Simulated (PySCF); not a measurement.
From computed data to an observable: refractive index and permittivity of the vapour

In(Cl)2(NHMe) (CH4Cl2InN), SMILES [Cl][In]([NH]C)[Cl].

The structure is a stationary point at r2SCAN-D4/def2-SVP. The structure was generated by enumeration; whether it is a known compound was not checked. The def2 effective core potentials stand for the cores of In; spin–orbit coupling is left out. One conformer was computed; it need not be the lowest.

PBE0/def2-TZVP (PySCF) gives a mean static polarisability of 80.6 bohr³ and a dipole moment of 3.20 D. Take an ideal gas at 298.15 K and 1 bar, whether or not the substance is that volatile.

Q: Work out n − 1 in the optical limit and the static ε − 1.

A: 
Polarisability volume α' = 80.6 × 0.148185 = 11.94 Å³. Number density N = p/kT = 2.43e-5 Å⁻³.
Dilute limit of Lorentz–Lorenz: n − 1 = 2π N α' = 0.0018.
Orientation term of Debye: μ²/(3kT) = 8.098 Å³ × μ²(D²) = 82.92 Å³.
ε − 1 = 4π N (α' + μ²/3kT) = 0.029. Orientation of the dipole supplies 87 % of the static response; it can't follow optical fields. Vibrational polarisation and dispersion are left out.
